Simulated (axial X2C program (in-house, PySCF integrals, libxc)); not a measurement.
# Worked dissociation energy of FrSi: CCSD(T), scalar-relativistic

Computed with an axial X2C code built on PySCF integrals. Spin-free means the one-electron spin-free X2C Hamiltonian. Basis: Fr dyall-cv3z [16s18p12d6f1g], Si dyall-v3z [8s7p2d1f] (cores contracted in-house); Gaussian nuclei, density fitting, unrestricted open shells. Masses: Fr 223.020 u, Si 27.977 u.

Molecular state: M_S = 3/2, Λ = 0 (beyond evenly filled blocks: σα, π+α, π-α).

Correlated methods: 13 electrons correlated (number of frozen shells: Fr 5 s, 4 p, 3 d, 1 f; Si 2 s, 1 p), 267 virtual spin orbitals or spinors in MP2, 89 natural virtuals in coupled cluster.

| Property | Result |
| --- | --- |
| E(Fr) (2M_S = 1, M_L = 0) | -24259.011240 hartree |
| E(Si) (2M_S = 2, M_L = 0) | -289.540528 hartree |
| E(FrSi) at Re | -24548.606105 hartree |
| ωe | 158.7 cm⁻¹ |
| ωexe | 0.485 cm⁻¹ |

(1) Work out De and D0.

Occupations by symmetry block were frozen at the best pattern of an incomplete PBE0 search. De is counted from the lowest determinant-based energies of the atoms at the same level, without counterpoise correction. CCSD and (T) use frozen natural virtuals with an MP2 correction for the truncation; (T) itself is uncorrected, so its De runs slightly low. PBE0 can misorder states that lie within some tenths of an eV, so this need not be the ground state of the molecule. The nearest other spin-free determinant of the search, M_S = 1/2, Λ = 0, lies 0.43 eV up at the distance of the search.

Each atomic determinant is the lowest at this level and need not be a pure term. Totals compare only within one Hamiltonian and basis.

Results:

(1) De = -24259.011240 + (-289.540528) − (-24548.606105) = 0.05434 hartree = 1.479 eV. The zero-point energy is ωe/2 − ωexe/4 = 79 cm⁻¹ = 0.010 eV, so D0 = 1.469 eV.

Time and hardware: the calculation behind this (2 atoms in its input) took 40 s of wall time on one thread of Arm Neoverse V1. The host was shared with other jobs.
